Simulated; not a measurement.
MnN tetraethynylporphyrin (C₂₈H₁₂MnN₅), relaxed as a singlet with RKS r2SCAN-D4/def2-SVP, starting from the force-field geometry. Force threshold 0.03 eV/Å.

Single mean-field runs in def2-SVP are fitted with def2-universal-jkfit. The restricted singlet is unstable towards broken spin symmetry in Hartree–Fock (as tested in another run); at r2SCAN-D4/def2-SVP this wasn't settled.

Start:

Cartesian coordinates in Å:
```
C 2.2343 -5.7105 -0.3920
C 1.8018 -4.5945 -0.2815
C 1.2901 -3.2425 -0.2183
C 0.7735 -2.6922 -1.3940
C 0.6812 -3.3023 -2.6555
C 0.1089 -2.4170 -3.5516
C -0.2051 -1.2268 -2.8740
N 0.2161 -1.3973 -1.5275
C -0.8038 -0.0877 -3.3853
C -1.1300 -0.0940 -4.8076
C -1.4346 -0.1654 -5.9839
C -1.0851 1.0995 -2.7235
C -1.6644 2.2546 -3.2479
C -1.8076 3.1989 -2.2242
C -1.2692 2.6711 -1.0561
N -0.8384 1.3396 -1.3569
C -1.1963 3.2741 0.2205
C -1.7172 4.6311 0.3005
C -2.1525 5.7373 0.3681
C -0.6633 2.7313 1.3687
C -0.5906 3.3462 2.6202
C 0.0087 2.4541 3.5268
C 0.2698 1.2914 2.8459
N -0.1143 1.4195 1.5065
C 0.8888 0.1194 3.3823
C 1.2140 0.1676 4.7915
C 1.5270 0.1910 5.9498
C 1.1856 -1.0698 2.7004
C 1.7835 -2.2088 3.2261
C 1.9021 -3.1726 2.2066
C 1.3628 -2.6209 1.0126
N 0.9215 -1.3028 1.3283
H 2.6118 -6.6918 -0.4526
H 1.0147 -4.2892 -2.9139
H -0.0854 -2.6424 -4.5955
H -1.6736 -0.2005 -7.0270
H -2.0145 2.3971 -4.2920
H -2.1970 4.2030 -2.3473
H -2.5031 6.7409 0.4122
H -0.9188 4.3304 2.8738
H 0.1822 2.6750 4.5752
H 1.7858 0.2179 6.9745
H 2.1086 -2.3518 4.2437
H 2.3072 -4.1530 2.3301
Mn -0.3663 -0.1451 0.0772
N -1.7489 -0.7124 0.4671
```

Problem. Estimate the energy that the relaxation releases and the steps that it takes.

Solution. 40.5 kcal/mol, in 7 steps; 62 s on 2 threads of AMD EPYC 7R13 on a shared host and a share (18 GiB) of an NVIDIA H100 80GB HBM3. No frequencies were taken in this run, so the end may be a saddle point.

Problem. Does the start keep its bonding and symmetry?

Solution. By distances, no bond broke or formed. The bond that changes most is N32–Mn45, from 2.14 to 2.03 Å (atoms count from 1). Point group C4v at the start, C4v at the end, both within 0.05 Å; within 0.015 Å the end is Cs.

Problem. Predict the relaxed structure.

Solution. 
```xyz
46

C     2.1967   -5.6626   -0.3801
C     1.7611   -4.5272   -0.3025
C     1.2510   -3.2003   -0.2142
C     0.7210   -2.6109   -1.3733
C     0.6959   -3.2739   -2.6476
C     0.1206   -2.4025   -3.5251
C    -0.1971   -1.2194   -2.7744
N     0.1823   -1.3484   -1.4588
C    -0.8015   -0.0886   -3.3471
C    -1.1441   -0.1312   -4.7290
C    -1.4380   -0.1701   -5.9109
C    -1.0738    1.0854   -2.6265
C    -1.6503    2.2570   -3.2259
C    -1.7612    3.1846   -2.2321
C    -1.2511    2.5663   -1.0396
N    -0.8212    1.2841   -1.2893
C    -1.1981    3.2223    0.2010
C    -1.7030    4.5513    0.2866
C    -2.1354    5.6882    0.3597
C    -0.6612    2.6357    1.3585
C    -0.5701    3.3249    2.6159
C     0.0041    2.4530    3.4936
C     0.2553    1.2434    2.7601
N    -0.1449    1.3643    1.4499
C     0.8509    0.1090    3.3350
C     1.1964    0.1511    4.7161
C     1.4927    0.1860    5.8976
C     1.1348   -1.0604    2.6112
C     1.7825   -2.2038    3.1921
C     1.8945   -3.1310    2.1979
C     1.3139   -2.5406    1.0238
N     0.8592   -1.2681    1.2800
H     2.5789   -6.6643   -0.4488
H     1.0800   -4.2756   -2.8288
H    -0.0731   -2.5285   -4.5883
H    -1.6980   -0.2053   -6.9527
H    -1.9223    2.3425   -4.2759
H    -2.1449    4.2014   -2.2840
H    -2.5176    6.6903    0.4244
H    -0.9019    4.3473    2.7843
H     0.2488    2.5997    4.5436
H     1.7524    0.2161    6.9396
H     2.1084   -2.2676    4.2282
H     2.3333   -4.1259    2.2359
Mn   -0.3350   -0.1329    0.0870
N    -1.6710   -0.6648    0.4328
```
Bond lengths: 28 × C–C 1.22 to 1.44 Å; 8 × C–N 1.38 Å; 5 × Mn–N 1.48 to 2.03 Å; 12 × C–H 1.07 to 1.09 Å.
